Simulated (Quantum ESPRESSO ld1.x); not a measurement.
Results of a calculation; reference values are marked as such.
Input (ld1.x (Quantum ESPRESSO 7.5)):

```
 &input
    zed=87.0,
    iswitch=1,
    rel=0,
    dft='SLA-VWN',
    config='[Ar] 3d10',
    prefix='ld1',
    max_out_wfc=37,
    file_charge='ld1.rho',
 /
```

It prints (banner and zero overlaps left out):

```
     Program LD1 v.7.5 starts

     --------------------------- All-electron run ----------------------------

     atomic number is 87.00
     dft =SLA-VWN   lsd =0 sic =0 latt =0  beta=0.20 tr2=1.0E-14
     Exchange-correlation= SLA-VWN
                           (   1   2   0   0   0   0   0)
     mesh =2009 r(mesh) =  99.29467 a.u. xmin = -7.00 dx = 0.00800
     1 Ry =  13.60569312 eV

     n l     nl                  e(Ry)          e(Ha)          e(eV)
     1 0     1S 1( 2.00)     -6824.7640     -3412.3820    -92855.6445
     2 0     2S 1( 2.00)     -1375.7464      -687.8732    -18717.9835
     2 1     2P 1( 6.00)     -1338.4745      -669.2373    -18210.8733
     3 0     3S 1( 2.00)      -512.6540      -256.3270     -6975.0129
     3 1     3P 1( 6.00)      -495.4077      -247.7039     -6740.3658
     3 2     3D 1(10.00)      -463.9722      -231.9861     -6312.6639

     final scf error:  1.6E-15 reached in  14 iterations

     Etot =  -39200.780335 Ry,  -19600.390168 Ha, -533353.787423 eV

     Ekin =   39194.874279 Ry,   19597.437140 Ha,  533273.431438 eV
     Encl =  -84186.487007 Ry,  -42093.243503 Ha,-1145415.507317 eV
     Eh   =    6298.784223 Ry,    3149.392111 Ha,   85699.325183 eV
     Exc  =    -507.951830 Ry,    -253.975915 Ha,   -6911.036726 eV
```

Run on one thread of a shared host, so times are rough (Intel(R) Xeon(R) Processor @ 2.60GHz): 0.27 s of CPU time, 1.3 s wall, 14 iterations on 2009 mesh points.
